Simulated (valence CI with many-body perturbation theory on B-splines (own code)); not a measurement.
Results of a calculation; reference values are marked as such.
Rg⁶²⁺: magnetic and hyperfine properties of the levels

Method: relativistic CI+MBPT: three valence electrons over a frozen Dirac-Fock core [Kr] 4d10, a basis of 8 s, 8 p, 9 d, 9 f, 6 g, 3 h, 2 i functions for each j, with the one-electron correlation potential Σ1, the two-electron term Σ2, the three-electron term Σ3, Breit, model QED; selected CI, second order for the rest (own B-spline code, finite nucleus).

The last digits are not significant, and no measured levels were compared; by estimate large intervals hold to a few tenths of a per cent, small ones and those within an open d or f shell to about a per cent. Core correlation moves these levels by up to 12000 cm⁻¹, and in measured spectra 5 to 20 % of such shifts remained as error; rates that hang on mixing are uncertain with them. Only levels of the ground parity were solved; by the run's estimate the other parity begins above the list, which can be wrong where configurations are misplaced. The start configuration was taken from a lighter ion of the sequence.

A/g_I is the dipole constant over the nuclear g factor μ/I (μ in nuclear magnetons, uniformly magnetised nucleus), B/Q the quadrupole constant per barn. Both hold the static response of the core; the bare values leave it out. Large factors of s and p1/2 electrons are usually good to 5 to 10 %; those of open d and f shells near neutrality can be off by tens of per cent, and small factors of p3/2, d and f electrons come from cancelling terms and can be off by a factor of two or in sign, in half-filled shells by more. B is blank for J = 1/2, where it vanishes, and for nearly pure S terms. Energies count from the lowest level.

Levels are named by their leading jj configuration (3d3/2^4 stands for four electrons in 3d with j = 3/2), which in mixed levels can hold well under half, so a name can repeat and another be missing. Letters in brackets count levels of one name in rising energy.

```tsv
Level	E (cm⁻¹)	g	A/g_I (MHz)	A/g_I bare	B/Q (MHz/b)	B/Q bare
(4f5/2^3) J=9/2	0	0.821	28600	28300	2210	2010
(4f5/2^3) J=3/2	81114	0.815	28800	28400	-1170	-1050
(4f5/2^3) J=5/2	134720	0.815	28700	28400	1390	1270
(4f5/2^2 4f7/2) J=11/2 [a]	324760	0.975	21300	21800	9510	8320
(4f5/2^2 4f7/2) J=9/2 [a]	364850	0.984	21400	22100	-8950	-8090
(4f5/2^2 4f7/2) J=13/2	396070	0.986	21200	21900	34700	30900
(4f5/2^2 4f7/2) J=5/2 [a]	397680	1.000	19900	20500	-19300	-17400
(4f5/2^2 4f7/2) J=3/2 [a]	400900	1.229	9890	11900	-11800	-10800
(4f5/2^2 4f7/2) J=7/2 [a]	401020	0.978	21600	22200	-22200	-19900
(4f5/2^2 4f7/2) J=15/2	432070	1.000	20900	21600	58900	52400
(4f5/2^2 4f7/2) J=7/2 [b]	440470	1.063	16800	17700	9170	7890
(4f5/2^2 4f7/2) J=5/2 [b]	460920	1.069	17300	18400	22500	20400
(4f5/2^2 4f7/2) J=1/2	461460	0.209	61800	59000		
(4f5/2^2 4f7/2) J=3/2 [b]	462260	1.029	19600	20600	7330	6750
(4f5/2^2 4f7/2) J=11/2 [b]	464220	1.025	19200	20000	22800	19800
(4f5/2^2 4f7/2) J=9/2 [b]	498760	1.045	18100	19000	26400	23400
(4f5/2^2 4f7/2) J=7/2 [c]	625940	1.172	12700	14400	55700	49600
(4f5/2 4f7/2^2) J=13/2 [a]	679480	1.056	17000	17800	20100	17700
(4f5/2 4f7/2^2) J=9/2 [a]	723130	1.064	17400	18500	-14300	-12600
(4f5/2 4f7/2^2) J=15/2	733870	1.070	16900	17900	40200	35500
(4f5/2 4f7/2^2) J=11/2 [a]	735090	1.096	15100	16200	2930	2170
(4f5/2 4f7/2^2) J=7/2 [a]	738200	1.071	16300	17300	-21700	-19400
(4f5/2 4f7/2^2) J=3/2 [a]	749980	1.294	4870	6790	-3940	-3340
(4f5/2 4f7/2^2) J=5/2 [a]	774690	1.162	12300	13800	-23800	-21300
(4f5/2 4f7/2^2) J=9/2 [b]	774960	1.112	14000	15100	13600	12000
(4f5/2 4f7/2^2) J=1/2	795130	0.431	48600	46400		
(4f5/2 4f7/2^2) J=11/2 [b]	796460	1.070	17200	18400	7440	6580
(4f5/2 4f7/2^2) J=13/2 [b]	800110	1.043	18300	19200	28600	25700
(4f5/2 4f7/2^2) J=17/2	808990	1.048	17800	18700	75300	67200
(4f5/2 4f7/2^2) J=3/2 [b]	818810	0.994	20600	21200	19200	16900
(4f5/2 4f7/2^2) J=5/2 [b]	832300	0.961	23000	23700	-1770	-1310
(4f5/2 4f7/2^2) J=7/2 [b]	848260	1.213	7750	9060	49100	43700
(4f5/2 4f7/2^2) J=9/2 [c]	880240	1.051	18400	19500	13400	12100
(4f5/2 4f7/2^2) J=7/2 [c]	911040	1.030	20000	21100	15100	13600
(4f5/2 4f7/2^2) J=5/2 [c]	1008400	0.944	24600	25400	48800	43500
(4f7/2^3) J=15/2	1054800	1.106	14100	15100	31400	27800
(4f7/2^3) J=9/2	1093800	1.121	13800	15000	-15800	-13900
(4f7/2^3) J=11/2	1121500	1.123	13800	14900	5460	4870
(4f7/2^3) J=3/2	1127800	1.110	14000	15000	-22900	-20200
(4f7/2^3) J=5/2	1214200	1.059	15700	16300	39000	34500
```

Timing: the run behind this needed 74 s on one thread of Intel Xeon 6975P-C (Granite Rapids). The host was shared with other jobs, which can slow a run.
